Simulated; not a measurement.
Values are calculated unless marked as measured or tabulated.
Task: These are the eigenvalues of the occupied orbitals of an atom or ion with whole-number occupations (Ry). Code: a radial shooting solver on a logarithmic mesh with Libxc functionals. Model: Dirac Kohn-Sham, PBE, spin-unpolarised, spherical densities, finite nucleus; Fermi nuclear charge, rms radius of each element as measured or else 0.836 A^(1/3) + 0.57 fm.

| orbital | eigenvalue |
|---|---|
| 1s1/2 | -9230.981 |
| 2s1/2 | -1776.047 |
| 2p1/2 | -1717.963 |
| 2p3/2 | -1387.627 |
| 3s1/2 | -480.7484 |
| 3p1/2 | -453.8280 |
| 3p3/2 | -376.9907 |
| 3d3/2 | -334.0814 |
| 3d5/2 | -318.7645 |
| 4s1/2 | -151.6864 |
| 4p1/2 | -139.3289 |
| 4p3/2 | -118.8170 |
| 4d3/2 | -99.08149 |
| 4d5/2 | -95.32653 |
| 4f5/2 | -69.38697 |
| 4f7/2 | -68.36897 |
| 5s1/2 | -60.56027 |
| 5p1/2 | -55.44610 |
| 5p3/2 | -49.78069 |
| 5d3/2 | -41.91198 |
| 5d5/2 | -40.93692 |

Which element is it, and in what charge state? The configuration may be excited. Open shells, if any, fill j = l - 1/2 first.

Result: Z = 95, americium, charge +22: Am22+ in [Xe] 4f14 5d5. The list shows which subshells hold electrons but not how many an open one holds; the 1s level, -4615.5 hartree, gives Z - s = 96.1 by -(Z - s)^2/2, which with screening and relativity narrows Z to a few neighbours, and the depths of the outer levels then fix element, charge and occupations together.

Cost: the calculation behind this took 0.14 s of wall time on one thread (processor not recorded).
